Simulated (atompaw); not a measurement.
berkelium: PAW (atompaw) pseudisation with PBE, scalar-relativistic reference atom.

- Element: berkelium (Bk)
- Generator: atompaw 4.2.0.5
- Type: PAW
- Functional: PBE
- Relativity: scalar-relativistic
- Frozen core: [Xe] 4f14 5d10
- Valence charge: 19
- Reference configuration: 5f9 6s2 6p6 6d0.5 7s1.5 7p0
- Partial waves: 6s (bound): rc 1.90 bohr; 7s (bound): rc 1.85 bohr; 6p (bound): rc 2.65 bohr; 7p (bound, empty): rc 3.00 bohr; 6d (bound): rc 3.00 bohr; 6d channel at 3.05 Ry: rc 2.80 bohr; 5f (bound): rc 1.80 bohr; 5f channel at 0.35 Ry: rc 1.80 bohr
- Local potential: vpsmatchnc scheme with l = 4 at -0.5 Ry, radius 2.60 bohr
- Core correction: smooth core density matched at 1.55 bohr
- Augmentation charge: sinc compensation charge, radius 2.40 bohr; PAW radius 3.00 bohr; waves and projectors: custom polynom vanderbiltortho

- Cutoffs needed: 60 Ry and 100 Ry (the cutoffs (Ry, on a coarse ladder) from which the occupation-weighted sum of valence levels, in a spherical-Bessel basis at the reference potential, stays within 10 and 1 mRy of its value at 400 Ry)
- Ghost test: no extra level below or beside the all-electron valence levels (s, p, d, f tested) (spherical-Bessel basis up to 400 Ry, 20 bohr box)
- Lowest eigenvalue of the overlap operator: 0.17 (s channel)
- Overlap eigenvalues printed by atompaw (projector basis): 0.169, 0.984, 2.02, 3.26, 56.6, 63.2, 1.89e+03, 1e+06
- Share of each valence orbital outside the PAW sphere: 6s 0 %, 7s 75 %, 6p 3 %, 7p 96 %, 6d 61 %, 5f 2 %

Timing: the atompaw run behind this needed 24 s of wall time on one thread (processor not recorded).
